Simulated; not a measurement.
Reactions of C2H7FGaN, SMILES `C[NH][GaH][CH2]F`.

Calculated with an electronic-structure code (gas phase, PBE0-D4/def2-TZVP geometries, no zero-point term in ΔE). CCSD(T)/CBS is the MP2 limit (def2-TZVPP, def2-QZVPP) plus CCSD(T) − MP2 in def2-TZVPP, frozen cores. This one scheme is used for every species, atoms too. DFT in def2-TZVPP. No spin–orbit coupling; open shells (•) take unrestricted orbitals. Spin–orbit coupling would lower the free atoms: a little for C, F; clearly for Ga. Bonds to Ga, Ge are less sure, by a few kJ/mol each and by 10 to 20 or more in all where they break to atoms, as the def2 sets lack core-valence functions. Scalar relativity is left out up to krypton. One conformer a species, not always the lowest.

| reaction | ωB97X-V (eV) | r2SCAN-D4 (eV) | MP2/CBS(def2) (eV) |
| --- | --- | --- | --- |
| `C[NH][GaH][CH2]F` + `Cl[CH2][GeH3]` → `FC[CH](Cl)[GeH3]` + `C[NH][GaH2]` | -0.05 | -0.06 | -0.04 |
| `C[NH][GaH][CH2]F` + H₂S → `C[NH][GaH][SH]` + `CF` | -1.22 | -1.26 | -1.29 |
| `C[NH][GaH][CH2]F` + `NC=O` → `CNC=O` + `[NH2][GaH][CH2]F` | -0.17 | -0.18 | -0.19 |
| `C[NH][GaH][CH2]F` + `CCN` → `[CH3][GaH][CH2]F` + `CNCN` | 0.68 | 0.70 | 0.75 |
| `C[NH][GaH][CH2]F` + `NC[SiH3]` → `FCNC[SiH3]` + `C[NH][GaH2]` | -0.18 | -0.17 | -0.08 |
| `C[NH][GaH][CH2]F` → `C[CH](F)[GaH][NH2]` | -0.52 | -0.55 | -0.58 |
| `C[NH][GaH][CH2]F` → `[CH3][Ga]([NH2])[CH2]F` | -0.72 | -0.75 | -0.87 |
| `C[NH][GaH][CH2]F` → 2 C• + F• + Ga• + 7 H• + N• | 42.81 | 42.63 | 43.27 |
| `C[NH][GaH][CH2]F` → `[CH3][GaH][NH]CF` | -0.76 | -0.78 | -0.80 |
| `C[NH][GaH][CH2]F` + `OC[SiH2]Cl` → `F[CH2][GaH][SiH2]Cl` + `CNCO` | 0.62 | 0.64 | 0.78 |

Problem. Give the CCSD(T)/CBS values in the same order. (Best estimate.)

Solution. Computed: -0.02, -1.24, -0.18, 0.74, -0.09, -0.55, -0.81, 42.72, -0.76, 0.70 eV.

Largest T1 diagnostic: 0.016, for `NC=O`.

Wall times of runs on species here (3 to 13 atoms): PBE0-D4/def2-TZVPP single point (21 runs), 0.25 to 6.5 s each on 2 to 4 threads; wB97X-V/def2-TZVPP single point (21 runs), 0.45 to 14 s each on 2 to 4 threads; PBE0-D4/def2-TZVP relaxation (21 runs), 0.6 to 57 s each on 2 to 4 threads, plus one NVIDIA H100 GPU for one of the runs; PBE0-D4/def2-TZVP vibrational analysis (15 runs), 2.9 s to 6.8 min each on 2 to 4 threads. They ran on various AMD EPYC, Arm Neoverse and Intel Xeon processors (where recorded). Some hosts and some GPUs were shared, and the program was a development build.
